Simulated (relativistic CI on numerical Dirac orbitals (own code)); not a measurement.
## What each ingredient does to the levels of Mc³⁷⁺

Base calculation: Dirac-Coulomb-Breit CI, orbitals from a KLI potential per configuration, QED by a radiative potential, unscaled Slater integrals.

Configuration list (outside the closed core [Kr] 4d10 4f14): 5s²5p⁶5d¹⁰, 5s²5p⁶5d⁹5f, 5s²5p⁶5d⁹6s, 5s²5p⁶5d⁹5g, 5s²5p⁵5d¹⁰5f, 5s²5p⁶5d⁹6p, 5s²5p⁵5d¹⁰5g, 5s5p⁶5d¹⁰5f, 5s²5p⁶5d⁹6d. Double excitations out of closed p, d and f shells are left out; levels of such configurations are missing from the list, as are those of other unlisted configurations, and high levels can miss mixing partners.

Variants: (1) configuration mixing switched off. Shifts of the energy above 5s²5p⁶5d¹⁰ ¹S0, in cm⁻¹, for the lowest level and the first level of each name with at least 55 % of one term (blank where a level changes its place among those of its configuration and J or its character, or is not in the variant):

| Level | Base | Δ(1) |
| --- | --- | --- |
| 5s²5p⁶5d¹⁰ ¹S0 | 0 | 0 |
| 5s²5p⁶5d⁹5f ³P°0 | 1692329 | -114 |
| 5s²5p⁶5d⁹5f ³P°1 | 1716653 | -63 |
| 5s²5p⁶5d⁹5f ³H°5 | 1742955 | +1722 |
| 5s²5p⁶5d⁹5f ³F°3 | 1767260 | +619 |
| 5s²5p⁶5d⁹5f ³H°6 | 1818600 | +2299 |
| 5s²5p⁶5d⁹5f ³F°4 | 1854312 | +697 |
| 5s²5p⁶5d⁹5f ³G°5 | 1867492 | +479 |
| 5s²5p⁶5d⁹5f ³D°1 | 1939968 | +213 |
| 5s²5p⁶5d⁹5f ³H°4 | 2086754 | +1236 |
| 5s²5p⁶5d⁹6s ³D3 | 2093416 | +162 |
| 5s²5p⁶5d⁹6s ¹D2 | 2107038 | +695 |
| 5s²5p⁶5d⁹5f ³G°3 | 2139017 | +194 |
| 5s²5p⁶5d⁹5f ¹P°1 | 2397913 | +4670 |

At this charge energies of transitions that change n are usually good to better than 1 %, and those within a shell (Δn = 0) to a few per cent.

Ionisation energy from the two ground configurations alone: base 1364.33 eV.

LS names give the leading component of a level, which can be under half, so a name can repeat, a term be missing and a line seem to break the LS rules.

Time and hardware: two timed runs behind this took 1.1 s of wall time each, on one thread of Intel Xeon Platinum 8375C (Ice Lake). The hosts were shared with other jobs, which can slow a run.
